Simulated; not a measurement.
Reactions of CH₄S₂Zn, SMILES `C[S][Zn][SH]`.

Isolated molecules relaxed with PBE0-D4/def2-TZVP; ΔE leaves out vibrations. CCSD(T)/CBS adds triple-zeta CCSD(T) − MP2 to the extrapolated MP2 energy (def2 sets, frozen cores). This one scheme is used for every species, atoms too. DFT in def2-TZVPP. Open shells (•) are unrestricted, without spin–orbit coupling. Spin–orbit coupling would lower the free atoms: a little for C, S. def2 core potentials past Kr. Bonds to Br, Hf, Ti, Zn are less sure, by a few kJ/mol each and by 10 to 20 or more in all where they break to atoms, as the def2 sets lack core-valence functions. Scalar relativity is left out up to krypton. One conformer a species, not always the lowest. Close contacts that the SMILES don't draw, and that count in the energies: H···Hf 2.70 Å in `C[S][Hf]([F])([F])[F]`.

```json
{"reaction": "`C[S][Zn][SH]` + `[F][Hf]([F])([F])[SH]` → `[SH][Zn][SH]` + `C[S][Hf]([F])([F])[F]`", "B2PLYP (kcal/mol)": "-1.7", "ωB97M-V (kcal/mol)": "-2.1"}
{"reaction": "`C[S][Zn][SH]` + H₂O → `C[S][Zn][OH]` + H₂S", "B2PLYP (kcal/mol)": "12.8", "ωB97M-V (kcal/mol)": "14.2"}
{"reaction": "`C[S][Zn][SH]` → C• + 4 H• + 2 S• + Zn (atom)", "B2PLYP (kcal/mol)": "568.4", "ωB97M-V (kcal/mol)": "583.8"}
{"reaction": "`C[S][Zn][SH]` + HBr → `C[S][Zn][Br]` + H₂S", "B2PLYP (kcal/mol)": "-12.9", "ωB97M-V (kcal/mol)": "-12.9"}
{"reaction": "`C[S][Zn][SH]` + `[OH][Ti]([SH])([Cl])[Cl]` → `C[O][Ti]([SH])([Cl])[Cl]` + `[SH][Zn][SH]`", "B2PLYP (kcal/mol)": "-0.4", "ωB97M-V (kcal/mol)": "1.4"}
{"reaction": "`C[S][Zn][SH]` + HCl → `C[S][Zn][Cl]` + H₂S", "B2PLYP (kcal/mol)": "-9.2", "ωB97M-V (kcal/mol)": "-9.1"}
{"reaction": "`C[S][Zn][SH]` + H₂S → `[SH][Zn][SH]` + CH₃SH", "B2PLYP (kcal/mol)": "-3.1", "ωB97M-V (kcal/mol)": "-3.2"}
{"reaction": "`C[S][Zn][SH]` + H₂O → `[OH][Zn][SH]` + CH₃SH", "B2PLYP (kcal/mol)": "9.7", "ωB97M-V (kcal/mol)": "11.1"}
{"reaction": "`C[S][Zn][SH]` + NH₃ → `C[S][Zn][NH2]` + H₂S", "B2PLYP (kcal/mol)": "19.1", "ωB97M-V (kcal/mol)": "19.8"}
{"reaction": "`C[S][Zn][SH]` + CH₃OH → `O[CH2][Zn][SH]` + CH₃SH", "B2PLYP (kcal/mol)": "28.4", "ωB97M-V (kcal/mol)": "28.2"}
```

Problem. Give the CCSD(T)/CBS values in the same order. (An estimate is asked.)

Solution. The calculation gave: -2.4, 14.5, 580.7, -13.3, 0.9, -9.1, -2.9, 11.5, 20.1, 29.8 kcal/mol.

Largest T1 diagnostic: 0.026, for `[OH][Ti]([SH])([Cl])[Cl]`, so its coupled-cluster energy is less sure.

Wall-clock times of runs on species here (2 to 10 atoms): CCSD(T)/def2-TZVPP single point (11 runs), 0.25 s to 4.1 min each on 2 to 4 threads, plus one NVIDIA H100 GPU for 2 of the runs; B97M-V/def2-TZVPP single point (16 runs), 0.55 to 16 s each on 2 to 4 threads; wB97M-V/def2-TZVPP single point (19 runs), 0.55 to 20 s each on 2 to 4 threads, plus one NVIDIA H100 GPU for one of the runs; PBE0-D4/def2-TZVP vibrational analysis (15 runs), 0.8 s to 2.1 min each on 2 to 4 threads. They ran on various AMD EPYC, Arm Neoverse and Intel Xeon processors (where recorded). Some hosts and some GPUs were shared, so the times are rough. The program was a development build.
